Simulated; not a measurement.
C₂H₅F₃NTa⁺, that is Ta(NEt)F3 with one electron fewer. The state is a doublet with charge 1. Geometry PBE-D4/def2-SVP, that of the neutral singlet.

```xyz
12

Ta    0.6618   -1.4193   -1.5666
N    -0.1298   -0.5984   -0.2093
C    -0.7275    0.1195    0.8736
C    -0.1361    1.5220    1.0464
H    -1.8273    0.1911    0.7049
H    -0.6005   -0.4631    1.8156
H    -0.6209    2.0496    1.8927
H     0.9525    1.4673    1.2492
H    -0.2845    2.1269    0.1293
F    -0.1496   -3.1313   -1.7061
F     2.5077   -1.5229   -1.1295
F     0.3543   -0.3414   -3.1003
```

In the def2 sets Ta takes a core potential; there is no spin–orbit coupling.

Task: Estimate the α-spin orbital energies around the gap (eV) with PBE-D4/def2-TZVP, r2SCAN-D4/def2-TZVP, PBE0-D4/def2-TZVP.

Result: 
| orbital | PBE-D4/def2-TZVP | r2SCAN-D4/def2-TZVP | PBE0-D4/def2-TZVP |
| --- | --- | --- | --- |
| HOMO−5 | -15.16 | -15.72 | -17.29 |
| HOMO−4 | -15.15 | -15.68 | -17.11 |
| HOMO−3 | -14.35 | -14.83 | -16.05 |
| HOMO−2 | -14.14 | -14.43 | -15.54 |
| HOMO−1 | -13.35 | -13.74 | -14.84 |
| HOMO | -12.86 | -13.26 | -14.47 |
| LUMO | -7.95 | -7.97 | -7.36 |
| LUMO+1 | -7.82 | -7.81 | -7.20 |
| LUMO+2 | -6.91 | -6.80 | -6.28 |
| LUMO+3 | -6.67 | -6.64 | -6.05 |
| LUMO+4 | -6.45 | -6.40 | -5.82 |
| LUMO+5 | -5.78 | -5.35 | -5.12 |
| β HOMO | -12.64 | -13.01 | -14.18 |
| β LUMO | -12.41 | -12.29 | -11.64 |

Wall-clock times with 12 atoms in the input: PBE-D4/def2-TZVP single point, 14 s; PBE0-D4/def2-TZVP single point, 26 s; r2SCAN-D4/def2-TZVP single point, 32 s. They ran on 4 threads of Arm Neoverse V1. Launch command: `dft run in.yaml --threads 4 --pin off --events-out ev --progress --plain --max-ram 8704MiB`. This isn't a like-for-like benchmark. The hosts were shared with other jobs. The program was a development build.
